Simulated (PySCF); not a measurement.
# One change to the structure, seen by NMR

Starting compound: `C(C#C)C(=C)C=C(F)F`, C7H6F2.

$^{1}$H NMR (500 MHz, computed): δ 5.96 (br s, 1H), 5.50 (br s, 1H), 5.34 (m, 1H), 3.35 (d, 2H), 1.74 (t, 1H). $^{13}$C{$^{1}$H} NMR (computed): δ 169.6 (C), 140.9 (C), 124.0 (CH2), 91.1 (CH), 84.7 (C), 80.6 (CH), 26.0 (CH2).

- GIAO PBE0/pcSseg-1 shieldings
- geometry from GFN2-xTB
- program: PySCF 2.14.0 with density-fitted response routines
- rapidly exchanging positions averaged, no solvent, non-relativistic, single conformer

Scale: $^{1}$H (31.72 ppm) and $^{13}$C (186.93 ppm) against TMS (reference shieldings calculated alike). Splittings of carbon signals by F and P are missing where no couplings were computed. Where no couplings were computed, multiplicities follow the n + 1 count of equivalent neighbours, and m marks all less simple cases (inequivalent or close neighbours, rings, F or P nearby). Shifts are as computed. Against solution values, carbons near 30 ppm lie about +3 ppm off and those near 130 ppm about +5 ppm. Of 1309 compounds with measured shifts, 239 miss one by over three times the rms of a fit or turn the order of signals round; such compounds aren't used in these exercises.

Problem. What are the spectra after this edit: H on C replaced by F, giving `C#CCC(=C)C(F)=C(F)F`?

Solution. $^{1}$H NMR (500 MHz, computed): δ 5.78 (m, 1H), 5.48 (m, 1H), 3.26 (d, 2H), 1.51 (t, 1H). $^{13}$C{$^{1}$H} NMR (computed): δ 169.2 (C), 140.1 (C), 138.9 (C), 121.1 (CH2), 85.5 (C), 77.3 (CH), 26.6 (CH2).

Problem. What are the spectra after this edit: SiH2 inserted into a C-C bond, giving `C#CCC(=C)[SiH2]C=C(F)F`?

Solution. $^{1}$H NMR (500 MHz, computed): δ 6.21 (br s, 1H), 5.83 (br s, 1H), 4.94 (d, 2H), 4.11 (m, 1H), 3.22 (d, 2H), 1.66 (t, 1H). $^{13}$C{$^{1}$H} NMR (computed): δ 173.5 (C), 149.7 (C), 137.8 (CH2), 86.0 (C), 79.3 (CH), 67.5 (CH), 31.8 (CH2).

Problem. What are the spectra after this edit: CH2 inserted into a C-C bond, giving `C#CCC(=C)CC=C(F)F`?

Solution. $^{1}$H NMR (500 MHz, computed): δ 5.23 (m, 1H), 5.18 (m, 1H), 4.15 (m, 1H), 3.15 (d, 2H), 3.04 (d, 2H), 1.47 (t, 1H). $^{13}$C{$^{1}$H} NMR (computed): δ 171.1 (C), 153.4 (C), 119.4 (CH2), 86.7 (C), 84.6 (CH), 76.5 (CH), 33.4 (CH2), 27.1 (CH2).

Timing: 4 timed runs behind this (PBE0/pcSseg-1 NMR shielding; inputs of 15 to 18 atoms) needed 49 to 77 s of wall time each, on one thread of Arm Neoverse N1. The hosts were shared, so the times are rough.
